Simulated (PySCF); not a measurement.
## Steps of a relaxation of [Ce(NC)2]2+

[Ce(NC)2]2+ (singlet). PySCF 2.14.0, RKS PBE0, Ce lcecp-2-SVP with ECP46, N def2-SVP, C def2-SVP; non-relativistic Hamiltonian with scalar-relativistic core potentials where named; density fitting; no spin-orbit coupling. Origin of the start: template. Columns: position (Å) and force (eV/Å). Energies are counted from the last step; some of the 14 steps are shown. Forces carry noise of the integration grid, about 0.01 to 0.03 eV/Å.

Run from Python with OMP_NUM_THREADS=2. Where DIIS fails, smearing, a level shift and second-order steps follow.
It took 37 s on 2 threads of Intel(R) Xeon(R) Platinum 8488C (Sapphire Rapids), on a shared host, from the converged density of the start.

```xyz
5
step 0  E = 1.630 eV
Ce    0.0000    0.0000   -0.3143     0.00    0.00    2.31
N     2.0946    0.0000    0.6231    -7.33    0.00   -2.82
C     3.1716    0.0000    1.1051     3.76    0.00    1.66
N    -2.0946    0.0000    0.6231     7.33    0.00   -2.82
C    -3.1716    0.0000    1.1051    -3.76    0.00    1.66
```

```xyz
5
step 4  E = 0.077 eV
Ce    0.0000    0.0000   -0.5130     0.00    0.00   -0.19
N     1.7059    0.0000    0.6341    -0.69    0.00   -0.25
C     2.7917    0.0000    1.1934     0.45    0.00    0.34
N    -1.7059    0.0000    0.6341     0.69    0.00   -0.25
C    -2.7917    0.0000    1.1934    -0.45    0.00    0.34
```

```xyz
5
step 9  E = 0.003 eV
Ce    0.0000    0.0000   -0.7188     0.00    0.00   -0.12
N     1.5782    0.0000    0.5756     0.27    0.00    0.15
C     2.5308    0.0000    1.3549    -0.16    0.00   -0.09
N    -1.5782    0.0000    0.5756    -0.27    0.00    0.15
C    -2.5308    0.0000    1.3549     0.16    0.00   -0.09
```

Task: Where does the relaxation end?

Result: It converges at step 13 in C2v:
```xyz
5
step 13  E = 0
Ce    0.0000    0.0000   -0.7339
N     1.5869    0.0000    0.5576
C     2.4994    0.0000    1.3804
N    -1.5869    0.0000    0.5576
C    -2.4994    0.0000    1.3804
```

Task: How did the contacts change?

Result: 
| contact | start (Å) | end (Å) |
| --- | --- | --- |
| Ce1–N2 (NC) | 2.295 | 2.046 |
| Ce1–N4 (NC) | 2.295 | 2.046 |
